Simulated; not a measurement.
Values are calculated unless marked as measured or tabulated.
All-electron atom: Pr4+ in [Xe] 4f1 (the NIST ground configuration).

Level of theory: scalar-relativistic Kohn-Sham, PBE, spin-polarised, spherical densities, point nucleus; open shells are filled with parallel spins first (spin-orbit coupling, left out, can overturn this in heavy ions) (a radial shooting solver on a logarithmic mesh with Libxc functionals).

Energy parts (hartree):
| part | energy |
|---|---|
| total | -9234.5105 |
| kinetic | 9808.8276 |
| electron-nucleus | -22303.4726 |
| Hartree | 3474.1415 |
| exchange-correlation | -214.0070 |

Orbitals (lengths in bohr, moments of r in powers of bohr):
\begin{tabular}{lrrr}
orbital & occ. & eigenvalue (hartree) & <r^4> \\ \hline
1s up & 1 & -1538.605 & 1.645e-06 \\
1s down & 1 & -1538.605 & 1.645e-06 \\
2s up & 1 & -249.1161 & 0.0002699 \\
2s down & 1 & -249.1160 & 0.0002699 \\
2p up & 3 & -223.0819 & 0.0001982 \\
2p down & 3 & -223.0819 & 0.0001982 \\
3s up & 1 & -55.30485 & 0.01086 \\
3s down & 1 & -55.29315 & 0.01086 \\
3p up & 3 & -47.06121 & 0.01135 \\
3p down & 3 & -47.04957 & 0.01135 \\
3d up & 5 & -35.48811 & 0.009360 \\
3d down & 5 & -35.47907 & 0.009348 \\
4s up & 1 & -12.51898 & 0.2718 \\
4s down & 1 & -12.48692 & 0.2717 \\
4p up & 3 & -9.81056 & 0.3536 \\
4p down & 3 & -9.77836 & 0.3536 \\
4d up & 5 & -5.93205 & 0.5683 \\
4d down & 5 & -5.89988 & 0.5694 \\
4f up & 1 & -1.79804 & 2.551 \\
4f down & 0 & -1.76870 & 2.634 \\
5s up & 1 & -2.98415 & 7.397 \\
5s down & 1 & -2.96666 & 7.480 \\
5p up & 3 & -2.26052 & 12.25 \\
5p down & 3 & -2.24728 & 12.41 \\
5d up & 0 & -1.32029 & 36.56 \\
5d down & 0 & -1.31332 & 37.14 \\
6s up & 0 & -1.10001 & 143.4 \\
6s down & 0 & -1.09639 & 144.8 \\
\end{tabular}

The highest occupied level is 4f up at -48.927 eV. The density falls to 0.001 e/bohr^3 at r = 3.27 bohr.

Run time: the run behind this took 0.29 s on one thread (processor not recorded).
